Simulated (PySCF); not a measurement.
## 2,3-dimethyl-1-pentene, C$_{7}$H$_{14}$

Geometry:
```json
{"atom": "C1", "x (Å)": "-1.204", "y (Å)": "-1.826", "z (Å)": "0.824"}
{"atom": "C2", "x (Å)": "-0.934", "y (Å)": "-0.760", "z (Å)": "0.061"}
{"atom": "C3", "x (Å)": "-1.570", "y (Å)": "-0.579", "z (Å)": "-1.286"}
{"atom": "C4", "x (Å)": "0.025", "y (Å)": "0.314", "z (Å)": "0.533"}
{"atom": "C5", "x (Å)": "-0.683", "y (Å)": "1.653", "z (Å)": "0.739"}
{"atom": "C6", "x (Å)": "1.233", "y (Å)": "0.473", "z (Å)": "-0.400"}
{"atom": "C7", "x (Å)": "2.032", "y (Å)": "-0.803", "z (Å)": "-0.603"}
{"atom": "H8", "x (Å)": "-0.734", "y (Å)": "-1.954", "z (Å)": "1.804"}
{"atom": "H9", "x (Å)": "-1.902", "y (Å)": "-2.603", "z (Å)": "0.498"}
{"atom": "H10", "x (Å)": "-2.152", "y (Å)": "0.356", "z (Å)": "-1.335"}
{"atom": "H11", "x (Å)": "-2.245", "y (Å)": "-1.412", "z (Å)": "-1.525"}
{"atom": "H12", "x (Å)": "-0.810", "y (Å)": "-0.518", "z (Å)": "-2.084"}
{"atom": "H13", "x (Å)": "0.410", "y (Å)": "-0.015", "z (Å)": "1.514"}
{"atom": "H14", "x (Å)": "0.006", "y (Å)": "2.395", "z (Å)": "1.171"}
{"atom": "H15", "x (Å)": "-1.543", "y (Å)": "1.550", "z (Å)": "1.418"}
{"atom": "H16", "x (Å)": "-1.052", "y (Å)": "2.067", "z (Å)": "-0.214"}
{"atom": "H17", "x (Å)": "0.892", "y (Å)": "0.866", "z (Å)": "-1.375"}
{"atom": "H18", "x (Å)": "1.886", "y (Å)": "1.257", "z (Å)": "0.020"}
{"atom": "H19", "x (Å)": "1.421", "y (Å)": "-1.593", "z (Å)": "-1.067"}
{"atom": "H20", "x (Å)": "2.907", "y (Å)": "-0.631", "z (Å)": "-1.247"}
{"atom": "H21", "x (Å)": "2.395", "y (Å)": "-1.201", "z (Å)": "0.358"}
```

The calculation used quadratic response CAM-B3LYP/aug-cc-pVDZ first hyperpolarisability, Taylor convention, gas phase (PySCF). Geometry: PBE0-D3(BJ)/def2-SVP.

Problem. Give β for the processes computed.

Solution. In au, Taylor convention; the vector part is βᵢ = ⅓ Σⱼ (βᵢⱼⱼ + βⱼᵢⱼ + βⱼⱼᵢ); β∥ is 3/5 of the vector part along the dipole, the dipole points from − to +:
```csv
process,λ (nm),β vector norm,β∥,β HRS,depolarisation ratio
"static β(0;0,0)",∞,73.4,40.5,27.7,7.33
"second harmonic β(−2ω;ω,ω)",1907,79.1,43.7,29.9,7.23
"Pockels β(−ω;ω,0)",1907,75.2,41.5,–,–
"second harmonic β(−2ω;ω,ω)",1064,94.0,52.1,35.5,6.93
"Pockels β(−ω;ω,0)",1064,79.5,44.0,–,–
```

Problem. Which lowest excitations, dipole and polarisabilities go with it?

Solution. S1 6.31 eV (f = 0.016); S2 6.67 eV (f = 0.215); S3 6.83 eV (f = 0.005); dipole 0.53 D; isotropic α 88.5 au static, 88.7 au at 1907 nm, 89.2 au at 1064 nm, 89.4 au at 953.5 nm, 91.6 au at 532 nm.

Timing: the PySCF run behind this (21 atoms in its input) took 59 s of wall time on one thread of Intel Xeon Platinum 8559C, with a peak memory of 1.2 GiB. The host was shared, so the time is rough.
